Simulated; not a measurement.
Relaxation of CH8AlBF2Si2 (15 atoms, charge 0, multiplicity 1), to a largest force component of 0.015 eV/Å in at most 40 steps.

Theory: RKS LDA/STO-3G.

```xyz
15
Properties=species:S:1:pos:R:3
C -0.564 -1.549 1.928
B -0.348 -0.451 0.759
Al 0.986 -0.876 -0.744
Si 1.480 0.711 -2.444
Si -1.278 1.247 0.695
F -2.181 1.368 -0.743
F -2.359 1.338 2.018
H -0.945 -2.433 1.466
H 0.337 -1.684 2.505
H -1.367 -1.115 2.652
H 1.794 -2.268 -0.702
H 0.166 0.967 -3.136
H 1.844 1.978 -1.857
H 2.383 0.188 -3.361
H -0.312 2.331 0.746
```

**Question.** Where does it end, and by what steps?

**Answer.** The run ended unconverged. Limits of this set-up: minimal basis. After 39 steps the energy has fallen by 1.091 eV; H11 moved furthest, 2.51 Å.

```
step  energy less start (eV)  largest force component (eV/Å)  accepted
   0                  0.0000                           4.527       yes
   2                 -0.7468                           0.464       yes
   4                 -0.7627                           0.037       yes
   6                 -0.7652                           0.058       yes
   8                 -0.7661                           0.063       yes
  10                 -0.7620                           0.477        no
  12                 -0.7723                           0.205       yes
  14                 -0.7788                           0.303       yes
  16                 -0.8181                           0.328       yes
  18                 -0.8782                           0.355       yes
  20                 -0.9486                           0.187       yes
  22                 -0.9975                           0.339       yes
  24                 -1.0382                           0.213       yes
  26                 -1.0568                           0.306       yes
  28                 -1.0716                           0.194       yes
  30                 -1.0748                           0.189       yes
  32                 -1.0791                           0.272       yes
  34                 -1.0843                           0.160       yes
  36                 -1.0886                           0.117       yes
  38                 -1.0914                           0.060       yes
  39                 -1.0913                           0.159        no
```

```xyz
15
Properties=species:S:1:pos:R:3
C -0.850 -1.545 1.266
B -0.204 -0.213 0.756
Al 1.392 -0.140 -0.437
Si 1.217 0.034 -2.711
Si -1.081 1.425 1.432
F -1.524 2.433 0.202
F -2.484 1.092 2.231
H -0.724 -2.425 0.614
H -0.313 -1.787 2.208
H -1.914 -1.457 1.546
H 2.787 -0.128 0.154
H -0.108 -0.250 -3.230
H 1.544 1.371 -3.177
H 2.120 -0.856 -3.419
H -0.219 2.198 2.346
```

The run took 7.3 min on 1 CPU thread of a shared host.
